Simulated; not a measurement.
Species: Md LXXII. Configuration: [Ar] 3d10 4s2. All-electron calculation, Dirac Kohn-Sham, exchange-only PBE, spin-unpolarised, spherical densities, finite nucleus; Fermi nuclear charge, rms radius 5.89 fm (estimated from 0.836 A^(1/3) + 0.57 fm). Program: a radial shooting solver on a logarithmic mesh with Libxc functionals.

Normalised radial functions P(r) = r R(r) (large component), r in bohr:

```
   r/bohr * 3p3/2 (the largest magnitude, 2.99, reaches the edge; | marks zero)
 0.001624                             *
 0.001816                             *
 0.002048                             |*
 0.002309                             |*
 0.002603                             |*
 0.002911                             |*
 0.003283                             |*
 0.003701                             | *
 0.004173                             | *
 0.004668                             | *
 0.005263                             |  *
 0.005934                             |  *
  0.00669                             |   *
 0.007543                             |    *
 0.008437                             |    *
 0.009513                             |     *
  0.01073                             |       *
  0.01209                             |        *
  0.01353                             |         *
  0.01525                             |          *
   0.0172                             |            *
  0.01939                             |             *
  0.02169                             |              *
  0.02445                             |               *
  0.02757                             |               *
  0.03108                             |               *
  0.03477                             |               *
   0.0392                             |             *
   0.0442                             |          *
  0.04983                             |       *
  0.05574                             |  *
  0.06284                           * |
  0.07085                     *       |
  0.07989               *             |
  0.09007          *                  |
   0.1007      *                      |
   0.1136   *                         |
   0.1281  *                          |
   0.1444   *                         |
   0.1615      *                      |
   0.1821          *                  |
   0.2053              *              |
   0.2315                   *         |
    0.259                      *      |
    0.292                         *   |
   0.3292                           * |
   0.3712                            *|
   0.4151                             *
   0.4681                             *
   0.5278                             *
    0.595                             *
   0.6656                             *
   0.7504                             *
   0.8461                             *
```

3p3/2: eigenvalue -9974.4 eV, 1 radial node at r = 0.0601 bohr, <r> = 0.136 bohr, 90 % of the charge inside 0.202 bohr.

Time and hardware: the run behind this needed 0.11 s (wall time) on one thread (processor not recorded).
